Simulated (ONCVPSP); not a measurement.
**Logarithmic derivatives: curium, ONCV**

ONCVPSP 4.0.1 input, shortened (lines: element, Z, core and valence counts, functional; n l f; lmax; l rc ep ncon nbas qcut; lloc lpopt rc5 dvloc0; l nproj debl; icmod fcfact rcfact), PBE, scalar-relativistic:

```
  Cm 96.00   14    4        4      upf
    1    0    2.00
    2    0    2.00
    2    1    6.00
    3    0    2.00
    3    1    6.00
    3    2   10.00
    4    0    2.00
    4    1    6.00
    4    2   10.00
    4    3   14.00
    5    0    2.00
    5    1    6.00
    5    2   10.00
    5    3    7.00
    6    0    2.00
    6    1    6.00
    6    2    1.00
    7    0    2.00
    2
    0    2.40    0.00    4    8    5.10
    1    1.65    0.00    4    8    4.10
    2    2.40    0.00    4    8    3.40
    4    5    1.20   -1.00
    0    2    2.50
    1    1    1.70
    2    2    1.10
    3    7.60    1.50
```

The phase is arctan(r·R′/R) of the radial function R(r), unwrapped; energies in Ha, scanned from -4 to 5 Ha. A pole is an energy at which the radial function vanishes at the test radius. The pseudo phase is shifted by a multiple of π to meet the all-electron one at the reference energy, and phase errors are pseudo minus all-electron; the curves can meet again beyond the range given. Levels narrower than the energy grid can be missing from the lists of poles.

```tsv
channel	radius (bohr)	reference energy (Ha)	poles, all-electron	poles, pseudo	unbroken range about the reference energy with phases within 0.05 rad	phase error 1 Ha above the reference energy (rad)
s	2.43	-0.17	-1.95, 2.65	-1.95, 2.58	below 3.8	-0.001
p	1.68	-0.95	1.70	-2.88, 1.70	-1.9 to 4.1	+0.002
d	2.43	-0.07	1.01	1.01, 3.13	below 2.4	-0.000
```

Note: ghosts flagged at negative energy: s at -151.3 eV, p at -79.0 eV; GHOST(+) flagged for d at 86.2 eV. A true bound ghost makes a file unfit for plane-wave use.

Phases in the d channel:

```tsv
E (Ha)	all-electron	pseudo
-3.98	1.394	1.392
-3.74	1.386	1.385
-3.50	1.377	1.377
-3.26	1.368	1.367
-3.02	1.357	1.356
-2.78	1.344	1.344
-2.54	1.329	1.329
-2.30	1.311	1.311
-2.06	1.288	1.288
-1.82	1.260	1.259
-1.58	1.221	1.221
-1.34	1.167	1.166
-1.10	1.084	1.083
-0.86	0.942	0.942
-0.62	0.660	0.659
-0.38	0.046	0.045
-0.14	-0.727	-0.727
0.10	-1.142	-1.142
0.34	-1.338	-1.338
0.58	-1.450	-1.450
0.82	-1.524	-1.524
1.06	-1.582	-1.582
1.30	-1.632	-1.632
1.54	-1.681	-1.682
1.78	-1.736	-1.737
2.02	-1.805	-1.809
2.26	-1.905	-1.921
2.50	-2.079	-2.151
2.74	-2.456	-2.930
2.98	-3.261	-4.302
3.22	-3.960	-4.978
3.46	-4.261	-6.515
3.70	-4.405	-7.315
3.94	-4.488	-7.523
4.18	-4.542	-7.620
4.42	-4.581	-7.678
4.66	-4.611	-7.718
4.90	-4.635	-7.749
```

The ONCVPSP run behind this took 4.3 s on one thread (processor not recorded).
